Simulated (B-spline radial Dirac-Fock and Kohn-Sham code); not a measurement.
# Electron momentum distribution of Md⁵³⁺: Compton profiles

System: mendelevium as Md⁵³⁺, configuration [Kr] 4d10 4f2.

Level of theory: the impulse approximation on Dirac-Fock densities; a B-spline atomic structure program. pz is in atomic units of momentum; subshell profiles are per electron, for a selection of subshells; open shells are spread over both j values by their weights.

```tsv
pz	J total	J 3d5/2	J 4d3/2	J 4f7/2
0	1.715	0.0221	0.0453	0.0345
0.6	1.711	0.0221	0.0453	0.0345
0.8	1.708	0.0221	0.0453	0.0345
1	1.705	0.0221	0.0453	0.0345
1.2	1.701	0.0221	0.0453	0.0345
1.4	1.695	0.0221	0.0453	0.0345
1.6	1.690	0.0221	0.0452	0.0345
1.8	1.683	0.0221	0.0452	0.0345
2	1.675	0.0221	0.0452	0.0345
2.5	1.652	0.0221	0.0452	0.0345
3	1.623	0.0221	0.0451	0.0345
4	1.549	0.0221	0.0446	0.0345
5	1.452	0.0221	0.0433	0.0344
7	1.211	0.0220	0.0369	0.0333
10	0.8486	0.0212	0.0209	0.0277
15	0.4903	0.0175	0.00441	0.0135
20	0.3190	0.0121	0.00249	0.00480
30	0.1456	0.00404	0.00167	0.000503
40	0.07287	0.00114	0.000594	6.13e-05
60	0.02448	0.000103	6.43e-05	1.83e-06
100	0.006123	2.33e-06	1.91e-06	< 1e-6
```

J(0) = 1.715. The 4d5/2 subshell gives the largest part, 16 %.

Mean momentum ⟨p⟩ by subshell (a.u.): 1s1/2 135, 2s1/2 47.9, 2p1/2 61.5, 2p3/2 46.2, 3s1/2 23.5, 3p1/2 27.8, 3p3/2 23.3, 3d3/2 27.9, 3d5/2 26.7, 4s1/2 13.6, 4p1/2 15.3, 4p3/2 13.6, 4d3/2 15.4, 4d5/2 14.9, 4f5/2 16.7, 4f7/2 16.5.

Values without a named source are computed, but for edge energies of neutral atoms, which are taken from tables.
